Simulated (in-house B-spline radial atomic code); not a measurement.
Successive ionisation energies of astatine; each step leads to the configuration of the next row (after the last: [Kr] 4d10 4f10). NIST's values go from ground level to ground level; the uncertainty of those that are theory runs from under 0.1 % in few-electron ions to several per cent in heavy many-electron ones. Computed with an all-electron radial atomic-structure program (B-spline basis): non-relativistic Hartree-Fock, average of the configuration, point nuclei.

This level leaves out relativity, spin-orbit splitting included, which matters for heavy ions.

| ion | configuration | ionisation energy (eV) | tabulated value (eV) | tabulated kind | computed minus tabulated (eV) | highest orbital | largest mean radius (bohr) |
| --- | --- | --- | --- | --- | --- | --- | --- |
| At20+ | [Kr] 4d10 4f14 5s2 5p3 | 514.4 | 540 | tabulated theory | -25.6 | 5p | 0.83301 |
| At21+ | [Kr] 4d10 4f14 5s2 5p2 | 541.8 | 600 | tabulated theory | -58.2 | 5p | 0.8259 |
| At22+ | [Kr] 4d10 4f14 5s2 5p1 | ? | ? | tabulated theory | ? | ? | ? |
| At23+ | [Kr] 4d10 4f14 5s2 | 637.8 | 720 | tabulated theory | -82.2 | 5s | 0.79067 |
| At24+ | [Kr] 4d10 4f14 5s1 | 668.2 | 750 | tabulated theory | -81.8 | 5s | 0.78425 |
| At25+ | [Kr] 4d10 4f14 | ? | ? | tabulated theory | ? | ? | ? |
| At26+ | [Kr] 4d10 4f13 | 910.5 | 860 | tabulated theory | 50.5 | 4f | 0.40018 |
| At27+ | [Kr] 4d10 4f12 | 965.5 | 920 | tabulated theory | 45.5 | 4f | 0.3981 |
| At28+ | [Kr] 4d10 4f11 | 1021.7 | 990 | tabulated theory | 31.7 | 4f | 0.396 |

Problem. Fill in the row of At22+.

Solution. ionisation energy (eV): 569.6; tabulated value (eV): 630; computed minus tabulated (eV): -60.4; highest orbital: 5p; largest mean radius (bohr): 0.81898.

Problem. Fill in the row of At25+.

Solution. ionisation energy (eV): 856.6; tabulated value (eV): 790; computed minus tabulated (eV): 66.6; highest orbital: 4f; largest mean radius (bohr): 0.40224.

Timing: 10 timed runs behind this needed 0.06 to 0.25 s of wall time each (median 0.09 s), on one thread (processor not recorded).
